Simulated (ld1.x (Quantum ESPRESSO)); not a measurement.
## Building the RRKJ potential for Ir (Z = 77) (PBE, scalar-relativistic).

- Element: Ir
- Generator: ld1.x (Quantum ESPRESSO) 7.5
- Type: norm-conserving RRKJ (Kleinman–Bylander form)
- Functional: PBE
- Relativity: scalar-relativistic
- Frozen core: [Xe] 4f14
- Valence charge: 9
- Reference configuration: 5d7 6s2 6p0
- Partial waves: 6s (bound): rc 1.85 bohr; 6p (bound, empty): rc 2.40 bohr; 5d (bound): rc 2.00 bohr
- Local potential: all-electron potential smoothed inside 1.50 bohr (lloc = -1)
- Core correction: Bessel-smoothed model core inside 1.45 bohr
- rho0: 0.001

(1) Does this generation succeed?

## Answers

(1) No. ld1.x (Quantum ESPRESSO) 7.5 stopped with "compute_chi: n is too large": the Bessel-function wave could not be built (negative determinant in compute_phi), and the routine for χ then failed on it.

A run of the calculation behind this lasted 0.13 s of wall time on one thread (processor not recorded).
